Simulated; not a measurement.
The lawrencium ion Lr3+, 100 electrons, occupied as [Rn] 5f13 6d1 (not the ground configuration). Calculated with a radial shooting solver on a logarithmic mesh with Libxc functionals: Dirac Kohn-Sham, PBE, spin-unpolarised, spherical densities, point nucleus; open shells fill j = l - 1/2 first.

Normalised radial functions P(r) = r R(r) (large component), r in bohr:

```
   r/bohr * 5d5/2, o 6p1/2, + 5f7/2 (the largest magnitude, 1.39, reaches the edge; | marks zero, & curves that meet)
0.0007712                             &
 0.001045                             &
 0.001428                             &o
 0.001935                             &o
 0.002623                             &o
 0.003555                             &o
 0.004817                             & o
 0.006529                             & o
  0.00892                             &  o
  0.01209                             +*  o
  0.01638                             +*  o
   0.0222                             + * o
  0.03009                             +  o*
  0.04078                             o+     *
  0.05527                          o  |+        *
  0.07551                        o    |  +       *
   0.1023                         o   |     + *
   0.1387                            *| o      +
    0.188                 *           |      o   +
   0.2547              *              |    o   +
   0.3452                       o  *  |+
   0.4717                  &          |                *
   0.6392         +                  o|                          *
   0.8663        +                    |              o     *
    1.174             +               |         *         o
    1.591                    +        |  *           o
    2.157                         +   *      o
    2.946                            +* o
    3.993                             &
    5.411                             &
    7.334                             &
```

5d5/2: eigenvalue -181.92 eV, 2 radial nodes at r = 0.137, 0.363 bohr, <r> = 0.713 bohr, 90 % of the charge inside 1.03 bohr. 6p1/2: eigenvalue -73.709 eV, 4 radial nodes at r = 0.0426, 0.128, 0.294, 0.647 bohr, <r> = 1.28 bohr, 90 % of the charge inside 1.84 bohr. 5f7/2: eigenvalue -40.958 eV, 1 radial node at r = 0.353 bohr, <r> = 0.975 bohr, 90 % of the charge inside 1.53 bohr.

Time and hardware: the calculation behind this took 0.22 s of wall time on one thread of Arm Neoverse V2. The host was shared with other jobs.
